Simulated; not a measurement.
Spin states of Ru(O)4, started from a rough parent molecule geometry. Each multiplicity (1, 3, 5) was relaxed separately from this start (or a copy with other small noise):

```xyz
5

Ru     0.0392     0.0096     0.0030
O      1.1201     0.6451    -0.9422
O      0.7138    -0.8160     1.1893
O     -0.9818    -0.9921    -0.8712
O     -0.8913     1.1535     0.6211
```

Charge 0. Energies are electronic, without zero-point terms. Only these multiplicities were tried. The multiplicity alone is fixed; the spatial state is the one that the search reached.

**Question.** What spin state does PBE0/def2-TZVP with def2 ECPs (unrestricted) prefer here?

**Answer.** Singlet < triplet < quintet. The singlet lies lowest; the triplet follows 33.1 kcal/mol above it.

```
state    ΔE (kcal/mol)  <S²>  point group                                                           bonding  Hessian
-------  -------------  ----  -----------  ----------------------------------------------------------------  -------
singlet            0.0  0.00           Td                                           same bonds, tetrahedral  minimum
triplet           33.1  2.03          C2v  same bonds, four-coordinate with largest angles of 121° and 112°  minimum
quintet           70.7  6.03           Cs  same bonds, four-coordinate with largest angles of 121° and 119°  minimum
```

- singlet: distances Ru1–O2 1.663 Å, Ru1–O3 1.663 Å, Ru1–O4 1.663 Å, Ru1–O5 1.663 Å; angles at Ru1 109, 109, 109, 109, 109, 109°.
- triplet: distances Ru1–O2 1.658 Å, Ru1–O3 1.772 Å, Ru1–O4 1.658 Å, Ru1–O5 1.772 Å; angles at Ru1 84, 112, 112, 112, 112, 121°.
- quintet: distances Ru1–O2 1.806 Å, Ru1–O3 1.794 Å, Ru1–O4 1.653 Å, Ru1–O5 1.806 Å; angles at Ru1 85, 85, 118, 119, 119, 121°.

Spin–orbit coupling is left out, which matters for heavy atoms.
